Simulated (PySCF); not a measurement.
# What settings do to a single point of [La(NH2)4]−

The sound run of [La(NH2)4]− (singlet) uses PySCF 2.14.0, RKS BP86, La lcecp-1-SVP with ECP46, N def2-SVP, H def2-SVP; non-relativistic Hamiltonian with scalar-relativistic core potentials where named; density fitting; no spin-orbit coupling, grid (50, 194), threshold 1e-8 Eh and 55 cycles, at the relaxed geometry:

```xyz
13

La   -0.0001    0.0000    0.0000
N     1.4395    1.4050    1.3061
H     2.3106    1.0498    1.7364
H     1.4571    2.4211    1.4875
N    -1.4396   -1.3061    1.4051
H    -1.4567   -1.4875    2.4213
H    -2.3109   -1.7363    1.0505
N     1.4395   -1.4050   -1.3061
H     1.4571   -2.4211   -1.4875
H     2.3106   -1.0498   -1.7364
N    -1.4396    1.3061   -1.4051
H    -2.3109    1.7363   -1.0505
H    -1.4567    1.4875   -2.4213
```

There La1 has a Mulliken charge of 0.48 e and the dipole about the centre of mass is 0.00 D. Each run below changes one thing and starts from free metal ions and neutral atoms unless it says otherwise; with 55 cycles, smearing, a level shift and second-order steps follow where DIIS fails, and their cycles count. Energy shifts count from the sound run. On f atoms grids over 110 angular points are at least (60, 302).

| change | outcome | cycles | energy shift (eV) | largest force component (eV/Å) | charge on La1 (e) | dipole about the centre of mass (D) |
| --- | --- | --- | --- | --- | --- | --- |
| start from the bare core Hamiltonian, limit 91 cycles | converged | 13 | 0.0000 | 0.01 | 0.48 | 0.00 |
| threshold 1e-05 | converged | 6 | 0.0001 | 0.01 | 0.49 | 0.00 |

One further run converged with energy shift (eV) 3.32, largest force component (eV/Å) 3.35, charge on La1 (e) 0.62, dipole about the centre of mass (D) 0.00. Which change was it?
A. grid (30, 86)
B. all coordinates × 1.12
C. charge changed by +5, spin kept, limit 62 cycles

B.

And the other changes listed?


```csv
change,outcome,cycles,energy shift (eV),largest force component (eV/Å),charge on La1 (e),dipole about the centre of mass (D)
"charge changed by +5, spin kept, limit 62 cycles",refused,–,–,–,–,–
"grid (30, 86)",converged,9,0.0206,0.09,0.48,0.00
```

Forces carry noise of the integration grid, about 0.01 to 0.03 eV/Å.

Run times: 6 of the runs behind this (PySCF; inputs of 13 atoms) took 6.7 s to 5 min of wall time each (median 9.8 s), on 2 threads of Arm Neoverse V1. The hosts were shared with other jobs, which can slow a run.
